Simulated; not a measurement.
A set of 12 reactions (ligand exchange), with CCSD(T)/CBS values in kJ/mol:

| reaction | ΔE |
| --- | --- |
| `C[SiH](O)O[SiH2]O` + CH₃OH → `CO[SiH](C)O` + `O[SiH2]O` | 19.7 |
| `CC(C)[NH][AlH][Cl]` + `N=C=O` → `O=C=[N][AlH][Cl]` + `CC(C)N` | -47.9 |
| `[SiH3][N]([SiH3])[Mg][Cl]` + HCl → `[Cl][Mg][Cl]` + `[SiH3]N[SiH3]` | -97.5 |
| `NB[SiH2]Cl` + HBr → `Cl[SiH2]BBr` + NH₃ | 54.4 |
| `C[O][In]([NH2])[NH2]` + H–F → `C[O][In]([NH2])[F]` + NH₃ | -51.7 |
| `C[SiH2]C[SiH2]Cl` + `B[SeH]` → `B[Se][SiH2]C` + `C[SiH2]Cl` | -57.4 |
| `[NH2][Sn]([F])([F])[F]` + CH₃OH → `C[O][Sn]([NH2])([F])[F]` + H–F | 18.1 |
| `BN[SiH](F)F` + `O[SiH2]S` → `F[SiH](F)O[SiH2]S` + `BN` | -71.4 |
| `O[SiH2]S` + H₂S → `S[SiH2]S` + H₂O | 38.4 |
| `N[SiH2][SiH2][SiH3]` + CH₃SH → `CS[SiH2][SiH2]N` + SiH₄ | -53.6 |
| `CO[SiH2][GeH3]` + `NBS` → `NB[S][GeH3]` + `CO[SiH3]` | -32.5 |
| `F[C@H]1O[C@H]1[SiH3]` + `N1[SiH2]P1` → `[SiH3]N1[SiH2]P1` + `FC1CO1` | -83.2 |

Computed with an electronic-structure code on PBE0-D4/def2-TZVP structures; ΔE is electronic, products minus reactants. CBS: MP2 limit from def2 TZ/QZ plus the TZ coupled-cluster correction, frozen cores. This one scheme is used for every species. DFT in def2-TZVPP. B3LYP here is the variant with VWN-RPA as its local correlation; programs differ in this. def2 core potentials past Kr. For Br, Ge, In, Mg, Se, Sn outer-core shells are correlated without core-valence functions, which leaves a few kJ/mol of doubt a bond. Scalar relativity is left out up to krypton. Each species was taken in one conformer, which may not be the lowest.

(1) Give the mean, mean absolute and largest difference (level minus CCSD(T)/CBS, kJ/mol) for: r2SCAN-D4, PBE0-D4, B3LYP-D4, ωB97X-V, ωB97M-V, PBE, PBE0, HF/def2-TZVPP, HF/def2-QZVPP, MP2/def2-QZVPP, SCS-MP2/def2-QZVPP, HF/CBS(def2), MP2/CBS(def2), CCSD/CBS(def2). (Estimate.)

The largest T1 diagnostic in the set is 0.018, for `N=C=O` (customary mark 0.02).

CCSD(T)/CBS is a level of theory with its own doubt, and the functionals carry their triple-zeta basis error, so these figures describe this set and don't rank the functionals.

## Answers

(1) The program gave:
```csv
level,mean,mean absolute,largest
r2SCAN-D4,0.6,4.6,-13.5
PBE0-D4,1.2,4.3,-8.0
B3LYP-D4,0.1,4.5,-11.2
ωB97X-V,0.5,4.6,-12.0
ωB97M-V,0.6,4.5,-10.4
PBE,3.2,8.3,14.6
PBE0,1.4,6.1,-12.6
HF/def2-TZVPP,-5.6,13.1,-32.1
HF/def2-QZVPP,-5.6,13.7,-31.4
MP2/def2-QZVPP,-2.5,3.1,-9.0
SCS-MP2/def2-QZVPP,-2.1,3.4,-9.6
HF/CBS(def2),-5.6,13.8,-31.3
MP2/CBS(def2),-3.0,3.9,-10.5
CCSD/CBS(def2),-0.5,1.8,-4.6
```

Wall times of runs on species here (2 to 15 atoms): PBE0-D4/def2-TZVPP single point (44 runs), 0.15 to 13 s each on 2 to 4 threads, plus one NVIDIA H100 GPU for 5 of the runs; B97M-V/def2-TZVPP single point (35 runs), 0.45 to 15 s each on 2 to 4 threads; CCSD(T)/def2-TZVPP single point (44 runs), 0.25 s to 7.2 min each on 2 to 4 threads, plus one NVIDIA H100 GPU for 8 of the runs; PBE0-D4/def2-TZVP vibrational analysis (35 runs), 0.8 s to 3.6 min each on 2 to 4 threads, plus one NVIDIA H100 GPU for 2 of the runs. They ran on various AMD EPYC, Arm Neoverse and Intel Xeon processors (where recorded). Some hosts and some GPUs were shared, and the program was a development build.
